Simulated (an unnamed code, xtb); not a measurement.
# Two structures of CH2Al2ClF

Structure I: `[F][Al]([Cl])[CH2][Al]`, a singlet. Structure II: a singlet given by its coordinates. Both are isolated molecules in the gas phase, relaxed with B3LYP/6-31G*; the shapes shown needn't be the lowest conformers.

I (Å):

```yaml
atoms:
  - { symbol: C, position_ang: [-0.1135, 3.1857, -0.8413] }
  - { symbol: Al, position_ang: [-1.0603, 2.8751, -2.4801] }
  - { symbol: Al, position_ang: [0.9580, 1.6890, -0.0301] }
  - { symbol: Cl, position_ang: [-0.1105, 3.0250, -4.3668] }
  - { symbol: F, position_ang: [-2.6246, 2.3231, -2.5093] }
  - { symbol: H, position_ang: [-0.8369, 3.5112, -0.0749] }
  - { symbol: H, position_ang: [0.6014, 4.0084, -1.0121] }
```

II (Å):

```json
{"atom": "C", "x (Å)": "-0.7822", "y (Å)": "-0.5105", "z (Å)": "-0.8369"}
{"atom": "Al", "x (Å)": "0.6709", "y (Å)": "-0.7548", "z (Å)": "0.2538"}
{"atom": "Al", "x (Å)": "-0.8358", "y (Å)": "1.3197", "z (Å)": "-0.7529"}
{"atom": "Cl", "x (Å)": "0.9815", "y (Å)": "1.5854", "z (Å)": "0.6498"}
{"atom": "F", "x (Å)": "-1.5099", "y (Å)": "2.7701", "z (Å)": "-1.1675"}
{"atom": "H", "x (Å)": "-1.4164", "y (Å)": "-1.2113", "z (Å)": "-1.3678"}
{"atom": "H", "x (Å)": "1.7706", "y (Å)": "-1.5635", "z (Å)": "1.0368"}
```

Close contacts (Å): C1–Al2 1.83, C1–Al3 1.83, Al2–Al3 2.75, Al2–Cl4 2.39, Al3–Cl4 2.31, Al3–F5 1.65, C1–H6 1.08, Al2–H7 1.57.

**Question.** Estimate which is lower in electronic energy at CCSD(T)/def2-SVP + ΔMP2/def2-TZVPP, and by roughly how much.

**Answer.** The CCSD(T)/def2-SVP + ΔMP2/def2-TZVPP calculation puts structure I lower, by 17.2 kcal/mol.

How the difference moves with the method:

```csv
level,geometry,E(II) − E(I) (kcal/mol),departure from the last row (kcal/mol),"job, with rough time for the two"
B3LYP/6-31G*,B3LYP/6-31G*,+22.1,+4.9,"optimisation, 2.6 min"
HF/def2-SVP,B3LYP/6-31G*,+24.6,+7.4,part of the CCSD(T) run
MP2/def2-SVP,B3LYP/6-31G*,+15.7,−1.5,part of the CCSD(T) run
CCSD(T)/def2-SVP,B3LYP/6-31G*,+19.5,+2.3,single point
CCSD(T)/def2-SVP + ΔMP2/def2-TZVPP,B3LYP/6-31G*,+17.2,,"single point, 61 s"
```

None of the levels shown reverses the order. The largest departure from CCSD(T)/def2-SVP + ΔMP2/def2-TZVPP is that of HF/def2-SVP, 7.4 kcal/mol. Levels run at GFN2-xTB geometries aren't shown. The last row adds to CCSD(T) the change of the MP2 difference between the two basis sets, here −2.3 kcal/mol.

With harmonic frequencies from B3LYP/6-31G* (ideal gas, rigid rotor, one conformer each, 298.15 K, 1 atm): on the last row, ΔE + ΔZPE = +15.2 kcal/mol. A mode under 50 cm⁻¹ makes harmonic enthalpies and free energies unreliable, so none is given.

The correlated steps freeze 17 core orbitals. Programs: unnamed code; the last row on 1 thread of Intel(R) Xeon(R) Processor @ 2.50GHz (Skylake/Cascade Lake) on a shared host.

Hardware: 14 timed runs behind this (inputs of 7 atoms), on one thread of Intel Xeon at 2.5 GHz (Skylake/Cascade Lake). The machines were shared with other jobs. The unnamed code was a development build.
